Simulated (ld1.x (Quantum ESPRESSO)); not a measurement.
## Yb (Z = 70) PAW: all-electron and pseudo phase curves

- Element: Yb (Z = 70)
- Generator: ld1.x (Quantum ESPRESSO) 7.5
- Type: PAW
- Functional: LDA (PZ)
- Relativity: fully relativistic
- Frozen core: [Kr] 4d10
- Valence charge: 24
- Reference configuration: 4f13 5s2 5p6 5d1 6s2 6p0
- Partial waves: 5s (bound): rcut 1.60, rcutus 2.20 bohr; 6s (bound): rcut 1.60, rcutus 2.20 bohr; 5p (bound): rcut 2.25, rcutus 2.75 bohr; 6p (bound, empty): rcut 2.25, rcutus 2.75 bohr; 5d (bound): rcut 1.65, rcutus 1.85 bohr; 5d channel at 4.7 Ry: rcut 1.65, rcutus 1.85 bohr; 4f (bound): rcut 1.00, rcutus 1.35 bohr; 4f channel at -0.3 Ry: rcut 1.00, rcutus 1.35 bohr
- Local potential: all-electron potential smoothed inside 1.20 bohr (lloc = -2)
- Core correction: Bessel-smoothed model core inside 1.05 bohr
- Augmentation charge: PSQ, inside the norm-conserving radii

Open shells are filled in proportion to 2j + 1 (rel_dist='average').

The phase is arctan(r·u′/u) with u = r·R(r), unwrapped; energies in Ry, scanned from -6 to 5 Ry. A pole is an energy at which the radial function vanishes at the test radius. The pseudo phase is shifted by a multiple of π to meet the all-electron one at the reference energy, and phase errors are pseudo minus all-electron; the curves can meet again beyond the range given. Levels narrower than the energy grid can be missing from the lists of poles.

For each channel, where are the poles, and over which energies does the pseudopotential scatter like the atom?

```csv
channel,radius (bohr),reference energy (Ry),"poles, all-electron","poles, pseudo",unbroken range about the reference energy with phases within 0.05 rad,phase error 1 Ry above the reference energy (rad)
s,2.99,-0.35,"-4.34, 1.71","-4.34, 1.72, 4.73",below 4.4,+0.001
p1/2,2.99,-0.12,"-2.58, 2.73","-2.57, -1.92, 1.94",-1.4 to 0.3,-0.141
p3/2,2.99,-0.10,"-2.06, 3.16","-2.08, 2.10",-1.7 to 0.4,-0.249
d3/2,2.99,-0.16,0.42,0.42,the whole range,+0.000
d5/2,2.99,-0.14,0.49,0.49,the whole range,+0.001
f5/2,2.99,-0.78,"-0.76, 3.25","-0.76, 3.24",the whole range,-0.000
f7/2,2.99,-0.67,"-0.66, 3.27","-0.66, 3.28",the whole range,+0.000
```

The ghost test of this file was not conclusive.

Phases in the f7/2 channel:

| E (Ry) | all-electron | pseudo |
| --- | --- | --- |
| -6.00 | 1.441 | 1.441 |
| -5.48 | 1.436 | 1.436 |
| -4.96 | 1.430 | 1.430 |
| -4.44 | 1.423 | 1.423 |
| -3.92 | 1.415 | 1.415 |
| -3.40 | 1.405 | 1.405 |
| -2.88 | 1.394 | 1.394 |
| -2.36 | 1.379 | 1.379 |
| -1.84 | 1.360 | 1.360 |
| -1.32 | 1.334 | 1.334 |
| -0.80 | 1.265 | 1.265 |
| -0.28 | -1.867 | -1.867 |
| 0.24 | -1.959 | -1.959 |
| 0.76 | -2.148 | -2.148 |
| 1.28 | -2.782 | -2.781 |
| 1.80 | -4.056 | -4.055 |
| 2.32 | -4.484 | -4.483 |
| 2.84 | -4.637 | -4.637 |
| 3.36 | -4.725 | -4.724 |
| 3.88 | -4.797 | -4.796 |
| 4.40 | -4.879 | -4.877 |
| 4.92 | -5.023 | -5.016 |

Time and hardware: the calculation behind this took 4.6 s (wall time) on one thread (processor not recorded).
